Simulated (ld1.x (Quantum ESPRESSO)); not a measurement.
# Ac (Z = 89): variants of one TM potential

Base potential:

Ac (Z = 89), norm-conserving Troullier–Martins (Kleinman–Bylander form), made with ld1.x (Quantum ESPRESSO) 7.5 (revPBE, scalar-relativistic). Core [Xe] 4f14 5d10, reference 6s2 6p6 6d1 7s2 7p0. Waves: 6s (bound): rc 1.65 bohr; 6p (bound): rc 2.95 bohr; 5f channel at -0.15 Ry: rc 2.90 bohr; 6d (bound): rc 3.55 bohr. Local part: the d channel. Core correction: none.

Occupied shells without a wave of their own: 7s. They enter only through the test configuration that unscreens the potential.

Cutoffs, loose and tight: the cutoffs (Ry, on a coarse ladder) from which the occupation-weighted sum of valence levels, in a spherical-Bessel basis at the reference potential, stays within 10 and 1 mRy of its value at 400 Ry. They do not see the model core or the augmentation charge, which bear on the density cutoff. Test errors are all-electron minus pseudo excitation energies from the reference, over the configurations 6s2 6p6 6d1 7s1 7p0; 6s2 6p6 6d1 7s0 7p0; 6s2 6p6 6d0 7s0 7p0; 6s2 6p6 6d1 7s0 7p1; 6s2 6p6 6d2 7s0 7p0; 6s1 6p6 6d1 7s2 7p0; 6s2 6p5 6d1 7s2 7p0. A dash means not determined; rows that change the core or the reference have their own tests. The largest error is taken over the tests solved by every variant that gives reliable tests at all: 6s2 6p5 6d1 7s2 7p0; 6s2 6p6 6d0 7s0 7p0; 6s2 6p6 6d1 7s0 7p0; 6s2 6p6 6d1 7s0 7p1; 6s2 6p6 6d1 7s1 7p0; 6s2 6p6 6d2 7s0 7p0.

| change | outcome | cutoff, loose | cutoff, tight | bound ghosts | largest test error (meV) |
| --- | --- | --- | --- | --- | --- |
| base | generated, misses its reference levels by 0.97 eV | 40 Ry | 80 Ry | none | -5041 |
| all radii scaled by about 0.76 (s 1.26, p 2.24, d 2.70, f 2.20 bohr) | generated, misses its reference levels by 0.28 eV | 120 Ry | 230 Ry | none | -1385 |
| all radii scaled by about 0.83 (s 1.36, p 2.44, d 2.94, f 2.40 bohr) | generated, misses its reference levels by 0.44 eV | 80 Ry | 140 Ry | none | -2169 |
| all radii scaled by about 0.91 (s 1.50, p 2.68, d 3.22, f 2.62 bohr) | generated, misses its reference levels by 0.64 eV | 40 Ry | 80 Ry | none | -3239 |
| all radii scaled by about 1.10 (s 1.82, p 3.26, d 3.92, f 3.20 bohr) | generated, misses its reference levels by 1.02 eV | 40 Ry | 70 Ry | none | -5252 |
| all radii scaled by about 1.16 (s 1.92, p 3.44, d 4.12, f 3.38 bohr) | generated, misses its reference levels by 0.91 eV | 35 Ry | 70 Ry | none | -4543 |
| all radii scaled by about 1.26 (s 2.08, p 3.72, d 4.48, f 3.66 bohr) | generated, misses its reference levels by 0.72 eV | 35 Ry | 55 Ry | none | -3431 |
| all radii scaled by about 1.38 (s 2.28, p 4.06, d 4.90, f 4.00 bohr) | generated, misses its reference levels by 0.71 eV | 30 Ry | 35 Ry | none | -3263 |

(1) What comes out with this change to the base: all radii scaled by about 1.05 (s 1.74, p 3.10, d 3.74, f 3.06 bohr)?

(2) What comes out with this change to the base: all radii scaled by about 1.30 (s 2.14, p 3.82, d 4.60, f 3.76 bohr)?

Results:

(1) outcome: generated, misses its reference levels by 1.04 eV; cutoff, loose: 40 Ry; cutoff, tight: 80 Ry; bound ghosts: none; largest test error (meV): -5421.

(2) outcome: generated, misses its reference levels by 0.70 eV; cutoff, loose: 30 Ry; cutoff, tight: 50 Ry; bound ghosts: none; largest test error (meV): -3290.

Reading the sweep of the scale of all radii (base = 1) (base included, trends over the rows without a ghost): The loose cutoff falls from 120 Ry at 0.76 to 30 Ry at 1.38. A larger radius leaves more room for a smooth pseudo-wave, so fewer plane waves are needed; a smaller one forces it to follow the all-electron wave where it bends sharply. The median size of the test errors (rows with all tests solved) is not monotonic: lowest 705.0 meV at 0.76, highest 2785.6 meV at 1.05.

Run times: 10 timed runs behind this took 2.4 to 3.8 s of wall time each (median 2.6 s), on one thread (processor not recorded).
